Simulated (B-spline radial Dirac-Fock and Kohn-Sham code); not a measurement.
**Widths and yields of inner-shell holes in Md**

System: atomic mendelevium, [Rn] 5f13 7s2.

Input file task.json (cfg lists n, l and occupation; rrms is the nuclear radius in fm):

```json
{"items": [{
  "Z": 101,
  "q": 0,
  "cfg": [[1, 0, 2], [2, 0, 2], [2, 1, 6], [3, 0, 2], [3, 1, 6], [3, 2, 10], [4, 0, 2], [4, 1, 6], [4, 2, 10], [4, 3, 14], [5, 0, 2], [5, 1, 6], [5, 2, 10], [5, 3, 13], [6, 0, 2], [6, 1, 6], [7, 0, 2]],
  "A": 258,
  "rrms": 5.8921,
  "do": ["binding", "quiet", "decay"],
  "holes": ["K", "L1", "L2", "L3", "M1", "M2", "M3", "M4", "M5", "N1", "N2", "N3", "N4", "N5", "N6", "N7"]
}]}
```

Command: `python xray_run.py task.json out`

These are calculated numbers from an atomic code on a B-spline grid; the model is independent-particle rates on relativistic LDA orbitals of the hole state (multipoles up to L = 3, Coulomb Auger matrix elements, transition energies from Dirac-Fock).

Partial widths are in eV. Coster-Kronig decay leaves a hole in the same principal shell; its rates are the weakest part of the model, often 1.5 to 2.5 times too large and more for N holes. Holes without an open Auger channel, or with an unreliable SCF state, are not listed.

```tsv
hole	radiative	Auger	Coster-Kronig	total	fluorescence yield	lifetime (fs)
1s	132	2.47	0	134	0.982	0.00491
2s	4.00	2.38	11.3	17.7	0.226	0.0373
2p1/2	6.75	3.16	2.64	12.6	0.538	0.0524
2p3/2	5.53	5.10	0	10.6	0.520	0.0619
3s	0.209	1.88	19.6	21.7	0.00963	0.0303
3p1/2	0.217	1.97	14.7	16.9	?	?
3p3/2	0.245	2.99	9.19	12.4	0.0197	0.0530
3d3/2	0.342	4.16	0.490	4.99	0.0686	0.132
3d5/2	0.312	4.49	0	4.81	0.0648	0.137
4s	0.0147	0.632	15.6	16.2	0.000905	0.0406
4p1/2	0.0174	0.672	11.9	12.6	0.00138	0.0523
4p3/2	0.0116	0.780	9.27	10.1	0.00115	0.0654
4d3/2	0.00823	0.931	5.40	6.34	0.00130	0.104
4d5/2	0.00639	1.07	5.92	6.99	0.000914	0.0941
```

Question: What are the fluorescence yield and the lifetime of the 3p1/2 hole?

Answer: The yield is the radiative width over the total, 0.0129, and the lifetime is ħ/Γ = 0.0390 fs.
